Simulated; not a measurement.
Reactions of `N#COBO`.

Calculated with an electronic-structure code (gas phase, PBE0-D4/def2-TZVP geometries, no zero-point term in ΔE). CCSD(T)/CBS adds triple-zeta CCSD(T) − MP2 to the extrapolated MP2 energy (def2 sets, frozen cores). This one scheme is used for every species. Each species was taken in one conformer, which may not be the lowest.

(1) Order these by ΔE at CCSD(T)/CBS, lowest first. (Best estimate.)
A. `N#COBO` + `NCS` → `OBNCS` + `N#CO`
B. `N#COBO` + `CCO` → `CCOC#N` + `OBO`
C. `N#COBO` + `BC[SiH3]` → `BC[SiH2]BO` + `N#CO`
D. `N#COBO` + `OBF` → `OBOBF` + `N#CO`
E. `N#COBO` + `N[SiH2][SiH2][SiH3]` → `BOC#N` + `N[SiH](O)[SiH2][SiH3]`
F. `N#COBO` + `BCOCO` → `OBOCO` + `BCOC#N`
G. `N#COBO` + `CC(=N)S` → `CC(=N)SBO` + `N#CO`

Largest T1 diagnostic: 0.016, for `BOC#N`.

Answers

(1) B (-34.2 kJ/mol), F (-6.8 kJ/mol), A (+5.1 kJ/mol), D (+16.4 kJ/mol), E (+37.2 kJ/mol), G (+59.7 kJ/mol), C (+150.3 kJ/mol).

Wall-clock times of runs on species here: PBE0-D4/def2-TZVP vibrational analysis (11 runs), 22 s to 1.9 min each. They ran on 2 threads of various AMD EPYC and Arm Neoverse processors (where recorded). Some shared hosts; development build.
